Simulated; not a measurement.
Values are calculated unless marked as measured or tabulated.
Np+, 92 electrons, occupied as [Rn] 5f4 6d2 (not the ground configuration). Level of theory: Dirac Kohn-Sham, LDA (Slater exchange, Perdew-Wang correlation), spin-unpolarised, spherical densities, point nucleus; open shells fill j = l - 1/2 first (a radial shooting solver on a logarithmic mesh with Libxc functionals).

Spin-orbit splittings of the eigenvalues, e(l+1/2) - e(l-1/2), with zeta = 2 splitting/(2l+1) and mean radii in bohr:

| shell | occ. | splitting (eV) | zeta (eV) | <r> j=l-1/2 | <r> j=l+1/2 |
|---|---|---|---|---|---|
| 2p | 6 | 4038 | 2692 | 0.04495 | 0.05532 |
| 3p | 6 | 933.0 | 622.0 | 0.1360 | 0.1546 |
| 3d | 10 | 188.2 | 75.27 | 0.1332 | 0.1387 |
| 4p | 6 | 244.8 | 163.2 | 0.3127 | 0.3496 |
| 4d | 10 | 44.86 | 17.94 | 0.3458 | 0.3568 |
| 4f | 14 | 11.80 | 3.372 | 0.3449 | 0.3503 |
| 5p | 6 | 59.10 | 39.40 | 0.6785 | 0.7583 |
| 5d | 10 | 8.775 | 3.510 | 0.8468 | 0.8751 |
| 5f | 4 | 0.9515 | 0.2719 | 1.405 | 1.455 |
| 6p | 6 | 9.567 | 6.378 | 1.614 | 1.864 |
| 6d | 2 | ? | ? | 2.935 | 3.094 |
| 6f | 0 | 0.004220 | 0.001206 | 12.25 | 12.34 |
| 7p | 0 | 0.9520 | 0.6347 | 4.615 | 5.240 |
| 7d | 0 | 0.07116 | 0.02846 | 8.992 | 9.315 |

Estimate the 6d splitting.

Answer. 0.5640 eV (zeta = 0.2256 eV).

Time and hardware: the run behind this took 0.28 s of wall time on one thread (processor not recorded).
